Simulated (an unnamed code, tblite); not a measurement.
Cost and result up the ladder for BeMe(NMe2) (C3H9BeN) (14 atoms). Total charge 0; singlet. Geometry: PBE-D4/def2-SVP.

```tsv
atom	x (Å)	y (Å)	z (Å)
Be1	-0.590	-0.746	-0.137
C2	-1.625	-2.056	-0.354
H3	-1.859	-2.260	-1.421
H4	-2.599	-1.905	0.163
H5	-1.200	-2.995	0.066
N6	0.344	0.435	0.070
C7	-0.117	1.799	0.242
C8	1.789	0.316	0.115
H9	0.203	2.231	1.222
H10	-1.225	1.855	0.204
H11	0.277	2.480	-0.552
H12	2.108	-0.739	-0.019
H13	2.285	0.917	-0.687
H14	2.210	0.669	1.088
```

The unnamed code on 2 threads of Arm Neoverse N1 on a shared host; xTB runs through tblite on one thread. Times are rough, summed over both states, and most runs start from the orbitals of an earlier one. PBE0-D4/def2-TZVP serves as the yardstick here, not as an exact answer. The other state is a triplet.

The xTB rows come from tblite.

xTB has no spin-polarisation term.

```
                            level  functions  wall time  vertical triplet (eV)  difference from PBE0-D4/def2-TZVP (eV)
                         GFN2-xTB         29          -                   6.37                                    1.41
                         GFN1-xTB         38          -                   5.45                                    0.49
                 PBE-D4/def2-TZVP        197       27 s                   4.81                                   -0.15
                PBE0-D4/def2-TZVP        197       39 s                   4.96                                    0.00
r2SCAN-D4/def2-TZVP (with forces)        197       53 s                   4.87                                   -0.09
```

Wall-clock times with 14 atoms in the input: PBE-D4/def2-TZVP single point in the unnamed code (2 runs), 4.4 to 23 s each on 2 threads; PBE0-D4/def2-TZVP single point in the unnamed code (2 runs), 6 to 33 s each on 2 threads; r2SCAN-D4/def2-TZVP single point in the unnamed code (2 runs), 11 to 42 s each on 2 threads. They ran on Arm Neoverse N1. The machines were shared, so the times are rough. The unnamed code was a development build.
